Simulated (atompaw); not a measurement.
**Logarithmic derivatives: potassium (K), PAW (atompaw)**

```json
{"Element": "potassium", "Generator": "atompaw 4.2.0.5", "Type": "PAW", "Functional": "LDA (PW92)", "Relativity": "scalar-relativistic", "Frozen core": "[Ne] 3s2", "Valence charge": "7", "Reference configuration": "3p6 3d1 4s0 4p0", "Partial waves": "4s (bound, empty): rc 3.00 bohr; 4s channel at 3.15 Ry: rc 3.00 bohr; 3p (bound): rc 1.40 bohr; 4p (bound, empty): rc 3.00 bohr; 3d (bound): rc 3.00 bohr; 3d channel at 1.5 Ry: rc 3.00 bohr", "Local potential": "troulliermartins scheme with l = 3 at 0 Ry, radius 2.15 bohr", "Core correction": "smooth core density matched at 2.45 bohr", "Augmentation charge": "sinc compensation charge, radius 2.75 bohr; PAW radius 3.00 bohr; waves and projectors: custom polynom gramschmidtortho"}
```

The phase is arctan(r·u′/u) with u = r·R(r), unwrapped; energies in Ry, scanned from -3 to 5 Ry. A pole is an energy at which the radial function vanishes at the test radius. The pseudo phase is shifted by a multiple of π to meet the all-electron one at the reference energy, and phase errors are pseudo minus all-electron; the curves can meet again beyond the range given. Levels narrower than the energy grid can be missing from the lists of poles.

| channel | radius (bohr) | reference energy (Ry) | poles, all-electron | poles, pseudo | unbroken range about the reference energy with phases within 0.05 rad | phase error 1 Ry above the reference energy (rad) |
| --- | --- | --- | --- | --- | --- | --- |
| s | 3.01 | -0.23 | -2.64, 2.17 | 2.16 | -2.4 to 4.5 | -0.007 |
| p | 3.01 | -0.11 | -1.38, 2.91 | -1.38, 1.35 | below 0.4 | -0.489 |
| d | 3.01 | -0.05 | 0.52, 3.99 | 0.52, 4.18 | the whole range | +0.001 |

Note: ghost state, extra bound levels that the all-electron valence spectrum of the same l lacks: s at -101.3 eV. A true bound ghost makes a file unfit for plane-wave use.

Phases in the p channel:

```tsv
E (Ry)	all-electron	pseudo
-3.00	1.354	1.349
-2.52	1.322	1.316
-2.04	1.252	1.245
-1.56	-0.238	-0.252
-1.08	-1.764	-1.767
-0.60	-1.880	-1.883
-0.12	-2.030	-2.030
0.36	-2.396	-2.437
0.84	-3.526	-4.015
1.32	-4.292	-4.690
1.80	-4.524	-5.011
2.28	-4.630	-5.649
2.76	-4.696	-6.936
3.24	-4.746	-7.418
3.72	-4.792	-7.584
4.20	-4.845	-7.668
4.68	-4.919	-7.719
```

Time and hardware: the atompaw run behind this took 1.7 min on one thread (processor not recorded).
